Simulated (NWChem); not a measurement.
Molecule: C2H10BN; SMILES of its parts B.CNC

```xyz
14

B      0.1063    -1.5667     0.0000
H     -0.3732    -2.0465    -1.0213
H      1.3335    -1.5667     0.0000
H     -0.3732    -2.0465     1.0213
C      0.1031     0.6958    -1.2171
N     -0.3356     0.0038     0.0000
C      0.1031     0.6958     1.2171
H     -0.2364     1.7438    -1.2287
H      1.2000     0.6626    -1.2575
H     -0.2882     0.1610    -2.0908
H     -1.3570    -0.0180     0.0000
H     -0.2364     1.7438     1.2287
H      1.2000     0.6626     1.2575
H     -0.2882     0.1610     2.0908
```
Atoms are numbered in this order, from 1.

Program: NWChem. The geometry was optimised at PBE0/def2-SVP.

Question: Order these runs by computing time, cheapest first, and give rough ratios: CAM-B3LYP/def2-SVPD; CAM-B3LYP/def2-SVP; CAM-B3LYP/STO-3G.

Answer: CAM-B3LYP/STO-3G (1), CAM-B3LYP/def2-SVP (10), CAM-B3LYP/def2-SVPD (70). Ratios are rough, from one shared machine; the cheapest took roughly 5 core-seconds. What differs between the cheapest and the dearest: highest occupied level (eV) -6.92 → -9.14; orbital gap (eV) 16.22 → 9.93; dipole (D) 5.77 → 5.21.
